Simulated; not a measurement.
Reaction (substitution at a C–Si bond): `O[Si@@H](F)[C@@H]1CO1` + HCl → `ClC1CO1` + `O[SiH2]F`

Program: an electronic-structure code. Geometries: PBE0-D4/def2-TZVP. ΔE: electronic, gas phase. CBS: MP2 limit from def2 TZ/QZ plus the TZ coupled-cluster correction, frozen cores. This one scheme is used for every species. DFT in def2-TZVPP. B3LYP here is the variant with VWN-RPA as its local correlation; programs differ in this. One conformer a species, not always the lowest.

```csv
level,ΔE (eV)
B3LYP-D4,0.54
CCSD/CBS(def2),0.58
```

(1) What does CCSD(T)/CBS give? (Best estimate.)

Largest T1 diagnostic among the species: 0.012.

## Answers

(1) The calculation gave: +0.58 eV. The listed levels differ from it by -0.04, 0.00 eV.

In def2-TZVPP, CCSD(T) changes the Hartree–Fock value by +0.13 eV (the triples alone add +0.00 eV) and MP2 changes it by +0.12 eV. From PBE to PBE0 (25 % exact exchange), in def2-TZVPP and without D4, ΔE moves by +0.04 eV.

CCSD(T)/CBS has its own doubt, a few kJ/mol and more with outer-core shells, so smaller differences from it don't rank the levels.

Wall times of runs on species here (2 to 11 atoms): PBE0-D4/def2-TZVPP single point (4 runs), 0.2 to 2.8 s each; PBE0-D4/def2-TZVP vibrational analysis (3 runs), 1.5 to 45 s each. They ran on 2 to 4 threads of Arm Neoverse V2 (where recorded). Some hosts were shared, and the program was a development build.
